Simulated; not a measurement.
A set of 12 reactions (ligand exchange), with CCSD(T)/CBS values in kJ/mol:

```csv
reaction,ΔE
`C[O][In]([CH3])[F]` + H–F → `C[O][In]([F])[F]` + CH₄,-37.7
`[SiH3]OB(O[SiH3])O[SiH3]` + `CB(N)O` → `CB(N)O[SiH3]` + `OB(O[SiH3])O[SiH3]`,12.7
`C[O][Cd][F]` + NH₃ → `[NH2][Cd][F]` + CH₃OH,0.2
`N[SiH2]S` + HI → `N[SiH2]I` + H₂S,-36.0
`[F][GaH][SiH3]` + NH₃ → `[NH2][GaH][SiH3]` + H–F,37.9
`[AlH2]/[N]=C\[SiH3]` + `N[SiH3]` → `[AlH2][NH][SiH3]` + `N=C[SiH3]`,-28.6
`C=C([SiH3])[SiH2]O` + `OC(F)F` → `FC(F)O[SiH3]` + `C=C[SiH2]O`,-74.9
`FB(F)C1CO1` + `C[SeH]` → `C[Se]B(F)F` + `C1CO1`,-50.4
`[AlH2][NH]C#C[SiH3]` + `[F][Al]([F])[SH]` → `[F][Al]([F])[S][AlH2]` + `NC#C[SiH3]`,-38.5
`FC[SiH2][AlH][Cl]` + `CNC` → `C[N](C)[AlH][Cl]` + `FC[SiH3]`,-68.1
`OC(O)[SiH3]` + `[NH2][Sc]([OH])[O][SiH3]` → `[NH2][Sc]([O][SiH3])[O][SiH3]` + `OCO`,-143.3
`BS[SiH3]` + `[NH2][AlH][Cl]` → `B[NH][AlH][Cl]` + `[SiH3]S`,-28.0
```

Calculated with an electronic-structure code (gas phase, PBE0-D4/def2-TZVP geometries, no zero-point term in ΔE). CCSD(T)/CBS is the MP2 limit (def2-TZVPP, def2-QZVPP) plus CCSD(T) − MP2 in def2-TZVPP, frozen cores. This one scheme is used for every species. Functionals use def2-TZVPP. B3LYP here is the variant with VWN-RPA as its local correlation; programs differ in this. def2 core potentials past Kr. For Cd, Ga, I, In, Sc, Se outer-core shells are correlated without core-valence functions, which leaves a few kJ/mol of doubt a bond. Scalar relativity is left out up to krypton. One conformer a species, not always the lowest. Close contacts that the SMILES don't draw, and that count in the energies: Al···F 1.99 Å in `[F][Al]([F])[S][AlH2]`; Al···F 2.02 Å in `FC[SiH2][AlH][Cl]`; H···Al 1.99 Å in `B[NH][AlH][Cl]`.

(1) Give the mean, mean absolute and largest difference (level minus CCSD(T)/CBS, kJ/mol) for: PBE-D4, r2SCAN-D4, PBE0-D4, B3LYP-D4, ωB97M-V, B2PLYP, PBE0, MP2/def2-TZVPP, CCSD/def2-TZVPP, CCSD(T)/def2-TZVPP, HF/def2-QZVPP, SCS-MP2/def2-QZVPP, HF/CBS(def2), MP2/CBS(def2). (An estimate is asked.)

The largest T1 diagnostic in the set is 0.018, for `C[O][Cd][F]` (customary mark 0.02).

CCSD(T)/CBS is a level of theory with its own doubt, and the functionals carry their triple-zeta basis error, so these figures describe this set and don't rank the functionals.

## Answers

(1) The program gave:
```tsv
level	mean	mean absolute	largest
PBE-D4	4.9	7.0	19.8
r2SCAN-D4	1.3	5.2	13.4
PBE0-D4	2.8	4.8	10.6
B3LYP-D4	2.7	5.6	14.1
ωB97M-V	1.4	3.7	12.7
B2PLYP	1.2	5.2	14.2
PBE0	2.7	5.0	10.4
MP2/def2-TZVPP	-0.5	3.1	-11.8
CCSD/def2-TZVPP	0.8	3.1	6.9
CCSD(T)/def2-TZVPP	1.2	2.0	4.8
HF/def2-QZVPP	-2.2	13.7	-28.8
SCS-MP2/def2-QZVPP	-1.4	3.9	-11.8
HF/CBS(def2)	-2.3	13.8	-29.1
MP2/CBS(def2)	-1.7	3.4	-9.4
```

Wall times of runs on species here (2 to 16 atoms): PBE-D4/def2-TZVPP single point (46 runs), 0.2 to 9.5 s each on 2 to 4 threads, plus one NVIDIA H100 GPU for 4 of the runs; r2SCAN-D4/def2-TZVPP single point (46 runs), 0.45 to 12 s each on 2 to 4 threads, plus one NVIDIA H100 GPU for 4 of the runs; MP2/def2-QZVPP single point (37 runs), 4.1 to 40 s each on 2 to 4 threads, plus one NVIDIA H100 GPU for 4 of the runs; PBE0-D4/def2-TZVP vibrational analysis (41 runs), 1.2 s to 4 min each on 2 to 4 threads, plus one NVIDIA H100 GPU for 3 of the runs. They ran on various AMD EPYC, Arm Neoverse and Intel Xeon processors (where recorded). Some hosts and some GPUs were shared, and the program was a development build.
